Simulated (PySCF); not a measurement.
Excited states between 380 and 750 nm. Vertical TDDFT excitations of isolated species (PySCF; the level stands beside each; core orbitals frozen in the response), one conformer each, no solvent. Atoms past krypton carry core potentials; spin–orbit coupling is left out.

1. `C=C(C)C=[Se]`
2. `[CH3][W]([CH3])([CH3])([CH3])=[O]`
3. `[Se]=CC1CC1`
4. `[SiH3][Si]([SiH3])(Cl)Cl`
5. `C[C@@H]1CC=C[C@@H]1F`
6. `F[C@H]1CC12CCC2`

Question: For which of them does the calculation put a singlet between 380 and 750 nm?

Answer: 1, 2 and 3.

1. (CAM-B3LYP/def2-SVPD on a PBE0-D3(BJ)/def2-SVP geometry) 667 nm (f 0.000); 281 nm (f 0.473); 219 nm (f 0.005); 212 nm (f 0.014); 209 nm (f 0.050). S1 lies in the visible range (380 to 750 nm), at 667 nm, dark in the vertical dipole picture (f under 0.0005); light of that wavelength is red, and its complementary colour is blue-green.
2. (PBE0/def2-SVPD on a PBE0-D3(BJ)/def2-SVP geometry) 432 nm (f 0.009); 406 nm (f 0.007); 291 nm (f 0.012); 235 nm (f 0.002); 231 nm (f 0.014). 2 computed singlets (S1 to S2) lie in the visible range (380 to 750 nm), the largest f among them at 432 nm, f = 0.0086; light of that wavelength is violet, and its complementary colour is yellow-green; a Tamm–Dancoff triplet lies at 495 nm, without intensity as long as spin–orbit coupling is left out.
3. (PBE0/def2-SVPD on a PBE0-D3(BJ)/def2-SVP geometry) 567 nm (f 0.000); 255 nm (f 0.392); 222 nm (f 0.000); 220 nm (f 0.035); 209 nm (f 0.063). S1 lies in the visible range (380 to 750 nm), at 567 nm, dark in the vertical dipole picture (f under 0.0005); light of that wavelength is yellow-green, and its complementary colour is violet; a Tamm–Dancoff triplet lies at 715 nm, without intensity as long as spin–orbit coupling is left out.
4. (PBE0/def2-SVPD on a PBE0-D3(BJ)/def2-SVP geometry) 223 nm (f 0.008); 218 nm (f 0.000); 188 nm (f 0.292); 178 nm (f 0.002); 178 nm (f 0.009).
5. (wB97X-D/def2-SVPD on a PBE0-D3(BJ)/def2-SVP geometry) 179 nm (f 0.205); 167 nm (f 0.017); 158 nm (f 0.003); 151 nm (f 0.048); 148 nm (f 0.001).
6. (wB97X-D/def2-SVPD on a PBE0-D3(BJ)/def2-SVP geometry) 159 nm (f 0.009); 153 nm (f 0.015); 150 nm (f 0.009); 149 nm (f 0.003); 147 nm (f 0.003).

Wall times: TDDFT CAM-B3LYP/def2-SVPD (11 atoms), 19 s; TDDFT PBE0/def2-SVPD (3 runs, 11 to 18 atoms), 26 to 96 s each; TDDFT wB97X-D/def2-SVPD (2 runs, 16 atoms), 68 s to 2.3 min each. They ran on one thread of various AMD EPYC and Arm Neoverse processors (where recorded). This isn't a like-for-like benchmark. Some hosts were shared with other jobs.
